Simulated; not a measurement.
Calculated with an electronic-structure code (gas phase, PBE0-D4/def2-TZVP geometries, no zero-point term in ΔE). CCSD(T)/CBS adds triple-zeta CCSD(T) − MP2 to the extrapolated MP2 energy (def2 sets, frozen cores). This one scheme is used for every species. DFT in def2-TZVPP. def2 core potentials past Kr. For Sb outer-core shells are correlated without core-valence functions, which leaves a few kJ/mol of doubt a bond.

Consider the formal exchange of groups at the Si–B bond: `B[SiH](C)Cl` + `[SbH3]` → `C[SiH](Cl)[SbH2]` + BH₃.

```json
{"species": "`B[SiH](C)Cl`", "LDA (SPW92) energy (Eh)": "-812.97170"}
{"species": "`[SbH3]`", "LDA (SPW92) energy (Eh)": "-241.62498"}
{"species": "`C[SiH](Cl)[SbH2]`", "LDA (SPW92) energy (Eh)": "-1028.33954"}
{"species": "BH₃", "LDA (SPW92) energy (Eh)": "-26.27225"}
```

(1) Work out ΔE.

(2) What do rigid-rotor, harmonic-oscillator terms from PBE0-D4/def2-TZVP frequencies (298.15 K, 1 bar) make of the CCSD(T)/CBS value? (Best estimate.)

Largest T1 diagnostic among the species: 0.014.

## Answers

(1) ΔE = (-1028.33954) + (-26.27225) − (-812.97170) − (-241.62498) = -0.01511 Eh = -39.7 kJ/mol. CCSD(T)/CBS gives -57.9 kJ/mol.

(2) The program gave: ΔZPE = +2.4 kJ/mol, ΔH = -53.9 kJ/mol, ΔS = -9 J/(mol·K), ΔG = -51.1 kJ/mol.

At CCSD(T), def2-SVP lies +15.0 kJ/mol from the extrapolated value and def2-TZVPP +8.1 kJ/mol. The D4 term adds −7.2 kJ/mol with B3LYP and −4.1 kJ/mol with PBE0; it sums over pairs of atoms, weighted by their polarisabilities, and B3LYP, whose exchange is more repulsive, gets the larger term.

B3LYP here is the variant with VWN-RPA as its local correlation; programs differ in this.

Wall times of runs on species here (4 to 10 atoms): CCSD(T)/def2-SVP single point (4 runs), 0.3 to 7 s each; PBE0-D4/def2-TZVPP single point (4 runs), 0.35 to 4.4 s each; PBE0-D4/def2-TZVP relaxation (4 runs), 1.9 to 86 s each; CCSD(T)/def2-TZVPP single point (4 runs), 0.85 s to 3.6 min each; PBE0-D4/def2-TZVP vibrational analysis (4 runs), 3.5 s to 3.2 min each. They ran on 2 to 4 threads of Arm Neoverse V1 or Arm Neoverse V2 (where recorded). Some hosts were shared with other jobs. The program was a development build.
